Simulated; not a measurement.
The numbers below are computed, except where a source is named.
Mo+, configuration [Ar] 3d10 4s2 4p5.75 4d5 5d0.25 (fractional occupations, a model configuration). Code: a radial shooting solver on a logarithmic mesh with Libxc functionals. Model: Dirac Kohn-Sham, LDA (Slater exchange, Perdew-Wang correlation), spin-unpolarised, spherical densities, point nucleus; open shells are shared between the two j in proportion to 2j + 1.

Unscreened Slater integrals over Kohn-Sham orbitals (eV). Large and small components are both included. Empty in this configuration: 5s1/2.

F0(5d5/2,5d5/2): 3.2582
F2(5d5/2,5d5/2): 1.7445
F4(5d5/2,5d5/2): 1.1643
F0(5d5/2,5d3/2): 3.2663
F2(5d5/2,5d3/2): 1.7483
G2(5d5/2,5d3/2): 1.7482
G4(5d5/2,5d3/2): 1.1665
F0(5d5/2,4d5/2): 4.2619
F2(5d5/2,4d5/2): 0.65533
F4(5d5/2,4d5/2): 0.26592
G0(5d5/2,4d5/2): 0.20562
G2(5d5/2,4d5/2): 0.22038
G4(5d5/2,4d5/2): 0.16707
F0(5d5/2,4d3/2): 4.2653
F2(5d5/2,4d3/2): 0.64862
G2(5d5/2,4d3/2): 0.22021
G4(5d5/2,4d3/2): 0.16653
F0(5d5/2,5s1/2): 4.0707
G2(5d5/2,5s1/2): 0.45415
F0(5d3/2,5d3/2): 3.2744
F2(5d3/2,5d3/2): 1.7523
F0(5d3/2,4d5/2): 4.2803
F2(5d3/2,4d5/2): 0.65996
G2(5d3/2,4d5/2): 0.21842
G4(5d3/2,4d5/2): 0.16604
F0(5d3/2,4d3/2): 4.2836
F2(5d3/2,4d3/2): 0.65309
G0(5d3/2,4d3/2): 0.20356
G2(5d3/2,4d3/2): 0.21820
F0(5d3/2,5s1/2): 4.0898
G2(5d3/2,5s1/2): 0.47181
F0(4d5/2,4d5/2): 13.456
F2(4d5/2,4d5/2): 6.5727
F4(4d5/2,4d5/2): 4.2341
F0(4d5/2,4d3/2): 13.530
F2(4d5/2,4d3/2): 6.6098
G2(4d5/2,4d3/2): 6.6079
G4(4d5/2,4d3/2): 4.2576
F0(4d5/2,5s1/2): 9.2164
G2(4d5/2,5s1/2): 2.1539
F0(4d3/2,4d3/2): 13.606
F2(4d3/2,4d3/2): 6.6485
F0(4d3/2,5s1/2): 9.2369
G2(4d3/2,5s1/2): 2.1093
F0(5s1/2,5s1/2): 7.7750

Timing: the run behind this took 0.22 s on one thread (processor not recorded).
